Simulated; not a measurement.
Basis sets compared for cis-[Ti(NCS)2(en)2]+ (C₆H₁₆N₆S₂Ti⁺). Charge 1, multiplicity 2. Geometry r2SCAN-D4/def2-SVP. The program on 2 threads of AMD EPYC 7R13 on a shared host and a share (18 GiB) of an NVIDIA H100 80GB HBM3; times are rough, and most runs start from earlier orbitals.

```xyz
31

C    -2.615   -1.693   -1.688
C     1.840   -3.024   -0.162
C    -2.225    0.748    1.584
C    -1.318    0.084    2.601
C     1.565    1.420   -2.011
C     2.505    0.952   -0.917
N    -1.695   -1.251   -1.037
N     1.157   -2.028   -0.249
N    -1.401    1.232    0.449
N    -0.548   -0.978    1.920
N     0.460    0.445   -2.129
N     1.729    0.764    0.333
S    -3.828   -2.261   -2.525
S     2.748   -4.312   -0.053
Ti   -0.086   -0.527   -0.206
H    -0.969    2.127    0.697
H    -2.013    1.431   -0.346
H    -2.810    1.557    2.053
H    -2.937    0.011    1.178
H    -0.601    0.817    3.010
H    -1.905   -0.300    3.452
H    -1.137   -1.808    1.784
H     0.234   -1.303    2.496
H     0.777   -0.386   -2.644
H    -0.313    0.819   -2.685
H     2.111    1.556   -2.960
H     1.129    2.399   -1.748
H     2.935   -0.026   -1.184
H     3.339    1.663   -0.791
H     1.592    1.670    0.792
H     2.282    0.203    0.987
```

Single mean-field runs in def2-TZVP are fitted with def2-universal-jkfit. Another isomer (doublet) lies 0.51 eV lower at PBE0-D4/def2-TZVP; other spin states weren't run for this one.

```json
{"level": "PBE-D4/def2-SVP", "functions": "315", "energy (Eh)": "-2210.6442", "HOMO (eV)": "-6.46", "LUMO (eV)": "-6.11", "wall time": "8.5 s"}
{"level": "PBE0-D4/def2-SVP", "functions": "315", "energy (Eh)": "-2210.7586", "HOMO (eV)": "-8.40", "LUMO (eV)": "-5.24", "wall time": "9 s"}
```

(1) Estimate the rows for PBE-D4/def2-TZVP (with forces), PBE0-D4/def2-TZVP.

## Answers

(1) 
| level | functions | energy (Eh) | HOMO (eV) | LUMO (eV) | wall time |
| --- | --- | --- | --- | --- | --- |
| PBE-D4/def2-TZVP (with forces) | 587 | -2211.6506 | -6.57 | -6.24 | 6.5 s |
| PBE0-D4/def2-TZVP | 587 | -2211.7548 | -8.42 | -5.27 | 6 s |
